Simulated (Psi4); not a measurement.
Intended: Ag2 (SMILES [Ag][Ag]), singlet, geometry from GFN2-xTB (such geometries of metal compounds can be far from the true shape) (core potentials on Ag), Psi4 1.11 with TPSS/def2-SVP.

Psi4 was given this input:
```
memory 2 GB

molecule {
0 1
  Ag   -0.00000000   -0.00000000   -1.29645102
  Ag    0.00000000    0.00000000    1.29645102
units bohr
}

set basis def2-svp

energy('tpss')
print_variables()
```

Output, abridged:

```
   => Loading Basis Set <=

    Name: DEF2-SVP
    Role: ORBITAL
    Keyword: BASIS

    !!!  WARNING: ECP capability is in beta. Please check occupations closely.  !!!

         ---------------------------------------------------------
                                   SCF
               by Justin Turney, Rob Parrish, Andy Simmonett
                          and Daniel G. A. Smith
                              RKS Reference
         ---------------------------------------------------------

  ==> Geometry <==

    Molecular point group: d2h
    Full point group: D_inf_h

    Geometry (in Bohr), charge = 0, multiplicity = 1:

       Center              X                  Y                   Z               Mass
    ------------   -----------------  -----------------  -----------------  -----------------
         AG           0.000000000000     0.000000000000    -1.296451020000   106.905091600000
         AG           0.000000000000     0.000000000000     1.296451020000   106.905091600000

  Running in d2h symmetry.

  Rotational constants: A = ************  B =      0.16751  C =      0.16751 [cm^-1]
  Rotational constants: A = ************  B =   5021.97239  C =   5021.97239 [MHz]
  Nuclear repulsion =  139.226239337603374

  Charge       = 0
  Multiplicity = 1
  Electrons    = 38
  Nalpha       = 19
  Nbeta        = 19

  ==> Algorithm <==

  SCF Algorithm Type is DF.
  DIIS enabled.
  MOM disabled.
  Fractional occupation disabled.
  Guess Type is SAD.
  Energy threshold   = 1.00e-06
  Density threshold  = 1.00e-06
  Integral threshold = 1.00e-12

  ==> Primary Basis <==

  Basis Set: DEF2-SVP
    Blend: DEF2-SVP
    Number of shells: 22
    Number of basis functions: 62
    Number of Cartesian functions: 72
    Spherical Harmonics?: true
    Max angular momentum: 3

  Core potential: DEF2-SVP
    Number of shells: 8
    Number of ECP primitives: 28
    Number of ECP core electrons: 56
    Max angular momentum: 3

  ==> DFT Potential <==

   => LibXC <=

    Version 7.1.2
    S. Lehtola, C. Steigemann, M. J. T. Oliveira, and M. A. L. Marques,  SoftwareX 7, 1–5 (2018) (10.1016/j.softx.2017.11.002)

   => Composite Functional: TPSS <=

    TPSS Meta-GGA XC Functional

    J. Tao, et al., Phys. Rev. Lett., 91, 146401, 2003

    Deriv               =              1
    GGA                 =           TRUE
    Meta                =           TRUE

    Exchange Hybrid     =          FALSE
    MP2 Hybrid          =          FALSE

[...]
   @DF-RKS iter   6:  -291.85497478628480   -4.18235e-06   9.05663e-06 DIIS
   @DF-RKS iter   7:  -291.85497479745447   -1.11697e-08   1.41887e-06 DIIS
   @DF-RKS iter   8:  -291.85497479799477   -5.40297e-10   8.42582e-08 DIIS
  Energy and wave function converged.

  ==> Post-Iterations <==

   Electrons on quadrature grid:
      Ntotal   =   37.9999774204 ; deviation = -2.258e-05

    Orbital Energies [Eh]
    ---------------------

    Doubly Occupied:

[...]
       4B1u   -0.145363

    Virtual:

[...]
      14B1u   54.145291

    Final Occupation by Irrep:
             Ag   B1g   B2g   B3g    Au   B1u   B2u   B3u
    DOCC [     5,    1,    2,    2,    1,    4,    2,    2 ]
    NA   [     5,    1,    2,    2,    1,    4,    2,    2 ]
    NB   [     5,    1,    2,    2,    1,    4,    2,    2 ]

  @DF-RKS Final Energy:  -291.85497479799477

   => Energetics <=

    Nuclear Repulsion Energy =            139.2262393376033742
    One-Electron Energy =                -788.9945056693502465
    Two-Electron Energy =                 386.6462224722467340
    DFT Exchange-Correlation Energy =     -28.7329309384946221
    Empirical Dispersion Energy =           0.0000000000000000
    VV10 Nonlocal Energy =                  0.0000000000000000
    Total Energy =                       -291.8549747979947711

Computation Completed

Properties will be evaluated at   0.000000,   0.000000,   0.000000 [a0]

Properties computed using the SCF density matrix

 Multipole Moments:

 ------------------------------------------------------------------------------------
     Multipole            Electronic (a.u.)      Nuclear  (a.u.)        Total (a.u.)
 ------------------------------------------------------------------------------------

 L = 1.  Multiply by 2.5417464519 to convert [e a0] to [Debye]
 Dipole X            :          0.0000000            0.0000000            0.0000000
 Dipole Y            :          0.0000000            0.0000000            0.0000000
 Dipole Z            :          0.0000000            0.0000000            0.0000000
 Magnitude           :                                                    0.0000000

 ------------------------------------------------------------------------------------

  Variable Map:
  ----------------------------------------------------------------------------
[...]
  Array Variable Map:
  ----------------------------------------------------------------------------
[...]
[...]
```

Why isn't this the intended calculation, and what should change?

Units bohr was typed over coordinates in ångström. The run ends without an error, but with the wrong result: -291.85497 Eh against -293.81413 Eh for the correct input (1229.4 kcal/mol). Signs: nuclear repulsion 139.23 Eh in place of 73.68 Eh. Mend: drop the line.
```diff
-units bohr
 }
```
